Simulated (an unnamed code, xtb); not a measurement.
## Two structures of C3H3LiMg

We compare a, `[Li][Mg][C]#CC`, a singlet, with b, a singlet given by its coordinates. Both are isolated molecules in the gas phase, relaxed with B3LYP/6-31G*.

a (Å):

```xyz
8

C     0.2863    0.1575    1.0719
C     0.5493    1.0620    1.8599
C     0.8625    2.1381    2.7989
Li   -0.7421   -3.3760   -2.0069
Mg   -0.1543   -1.3560   -0.2479
H     1.2599    1.7449    3.7439
H     1.6142    2.8252    2.3883
H    -0.0277    2.7336    3.0408
```

b (Å):

```xyz
8

C     1.2339   -0.8745    1.0370
C     0.6042    0.3331    1.2874
C     0.1937    1.3559    1.9120
Li    1.3473   -0.0475    3.0426
Mg   -0.8049    3.1035    1.9730
H     0.6155   -1.7614    0.8959
H     2.1473   -0.8684    0.4415
H    -1.6051    4.5982    2.2051
```

Close contacts (Å): C1–C2 1.38, C1–Li4 2.17, C2–C3 1.27, C2–Li4 1.94, C3–Li4 2.14, C3–Mg5 2.01, C1–H6 1.09, C1–H7 1.09, Mg5–H8 1.71.

Energies in hartree; the thermal terms are from B3LYP/6-31G* harmonic frequencies (ideal gas, rigid rotor, one conformer each, 298.15 K, 1 atm) and include the zero-point energy:

|  | a | b |
| --- | --- | --- |
| E, CCSD(T)/def2-TZVP | −323.159123 | −323.150430 |
| zero-point energy | 0.047498 | 0.041350 |
| H(298 K) − E | 0.055742 | 0.048993 |
| G(298 K) − E | 0.016297 | 0.011587 |

Question: Work out ΔE, ΔE₀, ΔH and ΔG for a → b in kJ/mol (1 Eh = 2625.50 kJ/mol) and the equilibrium ratio [b]/[a].

Answer: 1. ΔE = −323.150430 − (−323.159123) = +0.008693 Eh = +22.82 kJ/mol.
2. ΔE₀ = ΔE + ΔZPE = +0.008693 + (−0.006148) Eh = +6.68 kJ/mol.
3. ΔH = ΔE + (−0.006749) Eh = +5.10 kJ/mol.
4. ΔG = ΔE + (−0.004710) Eh = +10.46 kJ/mol, so ΔS = (ΔH − ΔG)/T = −18.0 J/(mol K).
5. kT = 0.9442 mEh, so K = [b]/[a] = exp(−ΔG/kT) = exp(−4.22) ≈ 0.015.

Structure a is favoured at this temperature. An error of 4 kJ/mol in ΔG would change K by a factor of 5. Mirror images and further conformers aren't counted.

Other levels gave ΔE = +7.1 (B3LYP/6-31G*); +50.3 (HF/def2-TZVP); +7.0 (MP2/def2-TZVP) kJ/mol. The correlated steps freeze 4 core orbitals; the last core shell of Li and Mg is correlated, in a basis made for valence electrons. Programs: unnamed code.

Hardware: 12 runs behind this (inputs of 8 atoms), on 2 threads of Arm Neoverse V1. The hosts were shared with other jobs. The unnamed code was a development build.
